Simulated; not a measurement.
All-electron atom: the terbium ion Tb3+ in [Xe] 4f7.75 6s0.25 (fractional occupations, a model configuration).

Calculated with a radial shooting solver on a logarithmic mesh with Libxc functionals: scalar-relativistic Kohn-Sham, OLYP, spin-polarised, spherical densities, point nucleus; open shells are filled with parallel spins first (spin-orbit coupling, left out, can overturn this in heavy ions).

Energy parts (eV):
part                      energy
total                 -318696.00
kinetic                343046.08
electron-nucleus      -776751.88
Hartree                122072.80
exchange-correlation    -7063.01

Orbitals (lengths in bohr, moments of r in powers of bohr; <r^-3> diverges for s and p1/2):
orbital	occ.	eigenvalue (eV)	<r^2>	<r^-3>
1s up	1	-51891.46	0.0006316	-
1s down	1	-51891.45	0.0006316	-
2s up	1	-8636.427	0.009887	-
2s down	1	-8636.344	0.009887	-
2p up	3	-7678.558	0.007987	12100
2p down	3	-7678.499	0.007986	12100
3s up	1	-1945.271	0.06550	-
3s down	1	-1942.494	0.06537	-
3p up	3	-1649.921	0.06574	2555
3p down	3	-1647.144	0.06558	2562
3d up	5	-1265.413	0.05509	343.7
3d down	5	-1263.294	0.05491	344.6
4s up	1	-415.8764	0.3297	-
4s down	1	-409.8650	0.3298	-
4p up	3	-318.4308	0.3723	574.8
4p down	3	-312.4770	0.3725	573.0
4d up	5	-184.7832	0.4456	64.92
4d down	5	-178.8428	0.4473	64.59
4f up	7	-39.1922	0.8167	9.233
4f down	0.75	-33.7491	0.9078	8.854
5s up	1	-79.6697	1.840	-
5s down	1	-76.6163	1.903	-
5p up	3	-55.2488	2.449	85.01
5p down	3	-53.0721	2.561	78.86
6s up	0.25	-23.5990	10.60	-
6s down	0	-23.7719	10.77	-

The highest occupied level is 6s up at -23.599 eV. The configuration is held as typed, so some empty levels lie below it. Summed over all electrons, <r^2> = 36.33 bohr^2, which gives a Langevin (diamagnetic) susceptibility term of -28.8 x 10^-6 cm^3/mol. The density falls to 0.001 e/bohr^3 at r = 3.45 bohr.

Cost: the calculation behind this took 0.34 s of wall time on one thread (processor not recorded).
